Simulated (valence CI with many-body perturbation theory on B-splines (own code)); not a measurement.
# E1 line list for Lr²²⁺

Level of theory: valence CI with perturbative core correlation (CI+MBPT): three valence electrons over a frozen Dirac-Fock core [Xe] 4f14 5d10, a basis of 7 s, 7 p, 7 d, 7 f, 4 g, 2 h functions for each j, with the one-electron correlation potential Σ1 (screened to all orders), the two-electron term Σ2, the three-electron term Σ3, Breit, model QED; selected single and double excitations, second order for the rest, scaled by the run's own slope (own B-spline code, finite nucleus).

No measured spectrum was set against this ion. As an estimate, terms of the open shell hold to a few per cent of their energy, and close levels can change places; configurations with another count of f electrons can be misplaced by thousands of cm⁻¹. Excitations out of the core, of the other parity, are not computed and may begin above about 127 eV (a cautious bound); beyond it only levels of the ground parity were kept, without lifetimes.

Lines 101 to 150 of 496 in falling wavelength, among levels below 126.60 eV, chosen from the strongest by gf and those to the six lowest levels. Wavelengths and rates use the calculated energies, so an error of 3000 cm⁻¹ moves a line at 315.9 Å by 0.95 % and its rate by three times that or more. Electric multipoles are in the length gauge, E1 and E2 with the static RPA response of the core. Weak lines are less certain than strong ones. Lines between different terms over intervals too small for the method are left out, as are lines whose strength nearly cancels. The highest levels of a list are the least certain.

Levels are named by their leading jj configuration (3d3/2^4 stands for four electrons in 3d with j = 3/2), which in mixed levels can hold well under half, so a name can repeat and another be missing. Letters in brackets count levels of one name in rising energy.

| λ vac (Å) | Upper | Lower | A (s⁻¹) | S (a.u.) with core polarisation | S without |
| --- | --- | --- | --- | --- | --- |
| 315.9 | (5f5/2 6p1/2^2) J=5/2 | (5f5/2 6s 6p1/2) J=3/2 | 5.50e+09 | 5.13e-01 | 7.60e-01 |
| 315.7 | (5f5/2 6p1/2 6p3/2) J=9/2 | (5f5/2 6s 6p3/2) J=9/2 | 5.37e+09 | 8.34e-01 | 1.24e+00 |
| 315.6 | (5f7/2 6p1/2 6p3/2) J=7/2 [a] | (5f7/2 6s 6p3/2) J=7/2 [a] | 2.69e+09 | 3.34e-01 | 4.97e-01 |
| 315.5 | (5f7/2 6p1/2^2) J=7/2 | (5f7/2 6s 6p1/2) J=7/2 [b] | 9.10e+09 | 1.13e+00 | 1.68e+00 |
| 315.0 | (5f7/2 6p1/2 6p3/2) J=5/2 [a] | (5f7/2 6s 6p3/2) J=7/2 [a] | 6.46e+09 | 5.97e-01 | 8.91e-01 |
| 314.8 | (5f5/2 5f7/2 6p1/2) J=3/2 [b] | (5f5/2 5f7/2 6s) J=3/2 [a] | 1.80e+09 | 1.11e-01 | 1.64e-01 |
| 314.1 | (6s 6p1/2 6p3/2) J=3/2 [b] | (6s^2 6p3/2) J=3/2 | 5.57e+09 | 3.41e-01 | 5.06e-01 |
| 313.7 | (5f7/2 6p1/2 6p3/2) J=9/2 [a] | (5f7/2 6s 6p3/2) J=11/2 | 8.00e+09 | 1.22e+00 | 1.82e+00 |
| 313.7 | (5f7/2 6p1/2^2) J=7/2 | (5f7/2 6s 6p1/2) J=5/2 | 5.70e+09 | 6.95e-01 | 1.03e+00 |
| 313.6 | (6s 6p1/2 6p3/2) J=1/2 | (6s^2 6p3/2) J=3/2 | 6.42e+09 | 1.96e-01 | 2.94e-01 |
| 311.8 | (5f5/2 6p1/2 6p3/2) J=5/2 [b] | (5f5/2 6s 6p3/2) J=3/2 [a] | 2.97e+09 | 2.67e-01 | 3.97e-01 |
| 311.5 | (5f5/2 6p1/2 6p3/2) J=3/2 [a] | (5f5/2 6s 6p3/2) J=5/2 [a] | 2.81e+09 | 1.68e-01 | 2.50e-01 |
| 311.3 | (5f7/2 6p1/2 6p3/2) J=7/2 [b] | (5f7/2 6s 6p3/2) J=9/2 [a] | 1.65e+09 | 1.96e-01 | 2.92e-01 |
| 310.6 | (5f5/2 6p1/2 6p3/2) J=7/2 [b] | (5f5/2 6s 6p3/2) J=9/2 | 8.28e+09 | 9.80e-01 | 1.46e+00 |
| 310.3 | (5f5/2 6p1/2^2) J=5/2 | (5f5/2 6s 6p1/2) J=7/2 | 1.17e+10 | 1.03e+00 | 1.54e+00 |
| 309.6 | (5f7/2 6p1/2 6p3/2) J=9/2 [b] | (5f7/2 6s 6p3/2) J=9/2 [a] | 3.79e+09 | 5.55e-01 | 8.28e-01 |
| 309.4 | (5f5/2 5f7/2 6p1/2) J=7/2 [a] | (5f5/2^2 6s) J=5/2 | 4.42e+08 | 5.16e-02 | 7.62e-02 |
| 309.2 | (5f7/2 6p1/2 6p3/2) J=7/2 [b] | (5f7/2 6s 6p3/2) J=7/2 [a] | 1.73e+09 | 2.02e-01 | 3.02e-01 |
| 309.2 | (5f7/2 6p1/2^2) J=7/2 | (5f7/2 6s 6p1/2) J=9/2 | 1.17e+10 | 1.36e+00 | 2.02e+00 |
| 308.0 | (5f5/2 6p1/2 6p3/2) J=3/2 [b] | (5f5/2 6s 6p3/2) J=1/2 | 3.46e+09 | 2.00e-01 | 2.96e-01 |
| 307.5 | (5f7/2 6p1/2 6p3/2) J=9/2 [b] | (5f7/2 6s 6p3/2) J=7/2 [a] | 1.61e+09 | 2.30e-01 | 3.39e-01 |
| 307.0 | (5f7/2 6p1/2 6p3/2) J=3/2 | (5f7/2 6s 6p3/2) J=5/2 [a] | 2.88e+09 | 1.65e-01 | 2.44e-01 |
| 306.5 | (5f7/2 6p1/2 6p3/2) J=11/2 | (5f7/2 6s 6p3/2) J=9/2 [a] | 5.61e+08 | 9.56e-02 | 1.40e-01 |
| 306.3 | (5f7/2 6p1/2 6p3/2) J=9/2 [b] | (5f7/2 6s 6p3/2) J=11/2 | 8.18e+08 | 1.16e-01 | 1.72e-01 |
| 305.9 | (5f5/2 5f7/2 6p1/2) J=5/2 [a] | (5f5/2^2 6s) J=5/2 | 1.90e+08 | 1.61e-02 | 2.37e-02 |
| 304.5 | (5f5/2 6p1/2 6p3/2) J=5/2 [b] | (5f5/2 6s 6p3/2) J=7/2 [a] | 3.55e+09 | 2.97e-01 | 4.42e-01 |
| 304.5 | (5f5/2 6p1/2 6p3/2) J=9/2 | (5f5/2 6s 6p3/2) J=7/2 [a] | 1.12e+09 | 1.57e-01 | 2.32e-01 |
| 303.7 | (5f7/2 6p1/2 6p3/2) J=7/2 [b] | (5f5/2 6s 6p3/2) J=5/2 [b] | 1.05e+09 | 1.16e-01 | 1.74e-01 |
| 303.3 | (5f7/2 6p1/2 6p3/2) J=11/2 | (5f7/2 6s 6p3/2) J=11/2 | 6.38e+09 | 1.06e+00 | 1.57e+00 |
| 302.9 | (5f5/2 5f7/2 6p1/2) J=11/2 [a] | (5f5/2^2 6s) J=9/2 | 8.03e+08 | 1.32e-01 | 1.94e-01 |
| 302.7 | (5f7/2 6p1/2 6p3/2) J=5/2 [b] | (5f5/2 6s 6p3/2) J=3/2 [b] | 1.59e+09 | 1.30e-01 | 1.94e-01 |
| 302.5 | (5f5/2 5f7/2 6p1/2) J=9/2 [a] | (5f5/2^2 6s) J=9/2 | 2.16e+08 | 2.95e-02 | 4.37e-02 |
| 301.3 | (5f7/2 6s 6p1/2) J=5/2 | (5f5/2 6s^2) J=5/2 | 2.14e+08 | 1.73e-02 | 2.59e-02 |
| 299.6 | (5f7/2 6s 6p1/2) J=7/2 [b] | (5f5/2 6s^2) J=5/2 | 2.10e+08 | 2.23e-02 | 3.30e-02 |
| 299.5 | (5f5/2 5f7/2 6p1/2) J=7/2 [a] | (5f5/2^2 6s) J=9/2 | 5.17e+07 | 5.49e-03 | 8.18e-03 |
| 297.7 | (5f5/2 6p1/2 6p3/2) J=3/2 [b] | (5f5/2 6s 6p3/2) J=5/2 [a] | 3.30e+09 | 1.72e-01 | 2.55e-01 |
| 297.5 | (5f5/2 5f7/2 6p1/2) J=7/2 [b] | (5f5/2^2 6s) J=5/2 | 4.53e+08 | 4.70e-02 | 6.90e-02 |
| 297.2 | (5f5/2 6p1/2 6p3/2) J=1/2 | (5f5/2 6s 6p3/2) J=3/2 [a] | 5.16e+09 | 1.34e-01 | 1.98e-01 |
| 292.8 | (5f5/2 6p1/2^2) J=5/2 | (5f5/2 6s 6p1/2) J=5/2 [a] | 1.29e+09 | 9.60e-02 | 1.43e-01 |
| 291.9 | (5f7/2 6p1/2^2) J=7/2 | (5f7/2 6s 6p1/2) J=7/2 [a] | 1.20e+09 | 1.18e-01 | 1.76e-01 |
| 291.8 | (5f5/2 5f7/2 6p1/2) J=3/2 [a] | (5f5/2^2 6s) J=5/2 | 1.16e+08 | 5.70e-03 | 8.49e-03 |
| 291.6 | (5f5/2 5f7/2 6p1/2) J=9/2 [b] | (5f5/2^2 6s) J=9/2 | 1.96e+08 | 2.39e-02 | 3.53e-02 |
| 285.3 | (5f5/2 5f7/2 6p1/2) J=9/2 [b] | (5f5/2^2 6s) J=7/2 | 8.24e+07 | 9.45e-03 | 1.39e-02 |
| 282.1 | (5f5/2 5f7/2 6p1/2) J=7/2 [b] | (5f5/2^2 6s) J=7/2 | 2.50e+07 | 2.22e-03 | 3.28e-03 |
| 280.9 | (5f5/2 5f7/2 6p1/2) J=11/2 [b] | (5f5/2^2 6s) J=9/2 | 2.82e+07 | 3.70e-03 | 5.38e-03 |
| 280.4 | (5f5/2 5f7/2 6p1/2) J=5/2 [b] | (5f5/2^2 6s) J=3/2 | 1.28e+08 | 8.37e-03 | 1.23e-02 |
| 237.6 | (5f7/2 6s 6d3/2) J=7/2 [a] | (5f7/2 6s 6p3/2) J=5/2 [b] | 2.64e+09 | 1.40e-01 | 1.86e-01 |
| 236.2 | (5f5/2 6s 6d3/2) J=5/2 [a] | (5f5/2 6s 6p3/2) J=3/2 [b] | 2.14e+09 | 8.35e-02 | 1.11e-01 |
| 235.3 | (5f5/2 6s 6d3/2) J=7/2 [a] | (5f5/2 6s 6p3/2) J=7/2 [b] | 4.61e+09 | 2.37e-01 | 3.18e-01 |
| 235.0 | (5f5/2 6s 6d3/2) J=5/2 [a] | (5f5/2 6s 6p3/2) J=7/2 [b] | 2.35e+09 | 9.02e-02 | 1.20e-01 |

Cost: the calculation behind this needed 2 min on one thread of Intel Xeon at 2.3 GHz. The host was shared, so the time is rough.
